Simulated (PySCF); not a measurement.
# Telling isomers of C5H12O2Si apart by NMR

Single conformer, in vacuum, relativity neglected, fast rotation and ring inversion assumed for equivalent nuclei. Shieldings: GIAO PBE0/pcSseg-1; GFN2-xTB geometry; PySCF.

Chemical shifts δ = σref − σ; $^{1}$H (31.72 ppm) and $^{13}$C (186.93 ppm) vs TMS, all at this level. Where no couplings were computed, multiplicities follow the n + 1 count of equivalent neighbours, and m marks all less simple cases (inequivalent or close neighbours, rings, F or P nearby). Shifts are as computed. Against solution values, carbons near 30 ppm lie about +3 ppm off and those near 130 ppm about +5 ppm. Of 1211 compounds with measured shifts, 218 miss one by over three times the rms of a fit or turn the order of signals round; such compounds aren't used in these exercises.

(1) Tabulate the signals of `CC(C)CC(=O)O[SiH3]`, `CO[SiH](OC)C1CC1`, `CC[SiH]1OCCCO1` and their relative energies.

(2) What is the quickest way to tell CC(C)CC(=O)O[SiH3] from CC[SiH]1OCCCO1?

(3) What is the quickest way to tell CO[SiH](OC)C1CC1 from CC[SiH]1OCCCO1?

(4) What is the quickest way to tell CC(C)CC(=O)O[SiH3] from CO[SiH](OC)C1CC1?

Results:

(1) 
| SMILES | carbon types | δC | δH | E rel. (kcal/mol) |
| --- | --- | --- | --- | --- |
| CC(C)CC(=O)O[SiH3] | 1×C 1×CH 1×CH2 2×CH3 | 180.3, 47.3, 28.2, 24.0 | 4.81 (s, 3H), 2.27 (m, 2H), 2.20 (m, 1H), 0.98 (d, 6H) | 17.1 |
| CO[SiH](OC)C1CC1 | 1×CH 2×CH2 2×CH3 | 51.7, 2.1, -3.4 | 4.94 (d, 1H), 3.84 (s, 6H), 0.45 (m, 2H), 0.40 (m, 2H), -0.48 (m, 1H) | 28.9 |
| CC[SiH]1OCCCO1 | 4×CH2 1×CH3 | 67.3, 36.7, 10.4, 7.0 | 5.07 (m, 1H), 4.42 (m, 2H), 4.19 (m, 2H), 2.20 (m, 1H), 1.28 (m, 1H), 1.09 (t, 3H), 0.40 (m, 2H) | 0.0 |

Energies are electronic energies at PBE0/pcSseg-1 on these geometries, without zero-point or thermal terms, each for the one conformer computed, which needn't be the lowest.

(2) Both give the same number of carbon signals, but DEPT or the intensities differ. The first has a carbonyl carbon (C) at 180.3 ppm, the second an sp3 CH2 bonded to Si at 10.4 ppm. Their most deshielded carbons lie at 180.3 and 67.3 ppm.

(3) Count the carbon signals: 3 against 4. The first has a three-membered-ring carbon (CH) at -3.4 ppm, the second an sp3 CH2 bonded to O at 67.3 ppm. Their most deshielded carbons lie at 51.7 and 67.3 ppm.

(4) Count the carbon signals: 4 against 3. The first has a carbonyl carbon (C) at 180.3 ppm, the second a three-membered-ring carbon (CH2) at 2.1 ppm. Their most deshielded carbons lie at 180.3 and 51.7 ppm.

Timing: 3 timed runs behind this (PBE0/pcSseg-1 NMR shielding; inputs of 20 atoms) needed 51 to 89 s of wall time each, on one thread of various Arm Neoverse and Intel Xeon processors. The hosts were shared with other jobs, which can slow a run.
